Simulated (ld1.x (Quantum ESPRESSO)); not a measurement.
**Building the TM potential for gallium (Ga) (revPBE, scalar-relativistic).**

```json
{"Element": "Ga (Z = 31)", "Generator": "ld1.x (Quantum ESPRESSO) 7.5", "Type": "norm-conserving Troullier–Martins (Kleinman–Bylander form)", "Functional": "revPBE", "Relativity": "scalar-relativistic", "Frozen core": "[Ar]", "Valence charge": "13", "Reference configuration": "3d10 4s2 4p1", "Partial waves": "4s (bound): rc 1.35 bohr; 4p (bound): rc 2.20 bohr; 3d (bound): rc 1.05 bohr", "Local potential": "all-electron potential smoothed inside 0.85 bohr (lloc = -1)", "Core correction": "a·sin(br)/r model core, default radius (core density twice the valence density)"}
```

All-electron outer shells of the reference configuration (revPBE, scalar-relativistic, ld1.x):

```json
{"shell": "3s", "level (eV)": "-148.19", "outermost node (bohr)": "0.27", "outermost maximum (bohr)": "0.56"}
{"shell": "3p", "level (eV)": "-98.86", "outermost node (bohr)": "0.24", "outermost maximum (bohr)": "0.56"}
{"shell": "3d", "level (eV)": "-19.11", "outermost node (bohr)": "–", "outermost maximum (bohr)": "0.53"}
{"shell": "4s", "level (eV)": "-8.88", "outermost node (bohr)": "0.81", "outermost maximum (bohr)": "1.90"}
{"shell": "4p", "level (eV)": "-2.53", "outermost node (bohr)": "0.87", "outermost maximum (bohr)": "2.53"}
```

Problem. Does the generator finish with these settings?

Solution. Yes, a potential is produced and its reference levels are reproduced.

Problem. Estimate the cutoffs (Ry, on a coarse ladder) from which the occupation-weighted sum of valence levels, in a spherical-Bessel basis at the reference potential, stays within 10 and 1 mRy of its value at 400 Ry.

Solution. 230 Ry and over 300 Ry.

Problem. Does the potential have ghost states?

Solution. Ghost states, extra bound levels that the all-electron valence spectrum of the same l lacks: s at -158.5 eV, p at -15.7 eV. A true bound ghost makes a file unfit for plane-wave use.

Problem. Which valence shell sets the plane-wave cutoff?

Solution. 3d: its level needs 230 Ry to come within 1 mRy, against 80 Ry for 4s.

Its largest configuration-test error is -49 meV (3d10 4s0 4p0). 3 of 7 tests not solved or not reliable. Not counted: 3d10 4s1 4p1 (solver errors, printed error -2.8 eV); 3d9 4s2 4p2 (solver errors, printed error -14.9 eV); 3d10 4s0 4p3 (solver errors, printed error -26.0 eV).

Timing: the run behind this took 2.2 s (wall time) on one thread (processor not recorded).
